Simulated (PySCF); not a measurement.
# Two-component Hartree-Fock for Bk⁵²⁺ (berkelium, charge +52)

Start: [Kr] 4d9; 4d3/2 filled at m_j = -3/2, -1/2, +1/2, +3/2; 4d5/2 filled at m_j = -3/2, -1/2, +1/2, +3/2, +5/2. Calculated with PySCF 2.14 in an uncontracted even-tempered set (16 s from 8 bohr⁻², ratio 2.8; 14 p from 10 bohr⁻², ratio 2.8; 9 d from 10 bohr⁻², ratio 2.8; 3 f from 45 bohr⁻², ratio 3): generalised Hartree-Fock with the X2C-1e Hamiltonian and a Gaussian nucleus; one run each with spin-orbit coupling (SO) switched off, then screened by Boettger's factors.

| spinor shell | electrons | ε, spin-free (eV) | ε, screened SO (eV) | weight of nominal j (screened SO) | rms radius, screened SO (bohr) |
| --- | --- | --- | --- | --- | --- |
| 1s1/2 | 2 | -135048.2 | -134937.3 | 1.000 | 0.0140 |
| 2s1/2 | 2 | -28078.5 | -28043.0 | 1.000 | 0.0571 |
| 2p1/2 | 2 | -23435.1 | -27160.1 | 1.000 | 0.0475 |
| 2p3/2 | 4 | -23435.1 | -22166.7 | 1.000 | 0.0578 |
| 3s1/2 | 2 | -9198.7 | -9187.0 | 1.000 | 0.145 |
| 3p1/2 | 2 | -7900.5 | -8789.2 | 1.000 | 0.137 |
| 3p3/2 | 4 | -7900.5 | -7586.4 | 1.000 | 0.156 |
| 3d3/2 | 4 | -6845.4 | -6985.0 | 1.000 | 0.135 |
| 3d5/2 | 6 | -6845.4 | -6745.8 | 1.000 | 0.140 |
| 4s1/2 | 2 | -4074.2 | -4070.1 | 1.000 | 0.300 |
| 4p1/2 | 2 | -3602.7 | -3893.9 | 1.000 | 0.296 |
| 4p3/2 | 4 | -3602.7 | -3497.4 | 1.000 | 0.333 |
| 4d3/2 | 4 | -3189.7 | -3234.4 | 0.999 | 0.314 |
| 4d5/2 | 5 | -3189.7 | -3157.5 | 0.999 | 0.323 |

| quantity | spin-free | screened SO |
| --- | --- | --- |
| E (hartree) | -30117.64996 | -30242.08153 |
| M_J | 5/2 | 5/2 |
| ⟨J²⟩ | 8.750 | 8.750 |
| ⟨L²⟩ | 6.000 | 6.302 |
| ⟨S²⟩ | 0.750 | 1.052 |

Each row is a mean over spinors that exchange with the open shell spreads, by up to 19.999 eV (4p3/2).

Breit and QED terms are absent; they matter most for the inner s and p1/2 levels.

Densities and radii are taken from the X2C orbitals without a picture-change correction, which distorts them close to the nucleus.

Without spin-orbit coupling the j labels of p, d and f shells carry no meaning; the spin-free column gives the mean over the occupied spinors of each nl shell.

Of two timed runs behind this, the shorter needed 7.1 s of wall time and the longer 7.2 s, on one thread of AMD EPYC 7R13. The hosts were shared, so the times are rough. Work shared with other runs, such as the integrals, isn't counted.
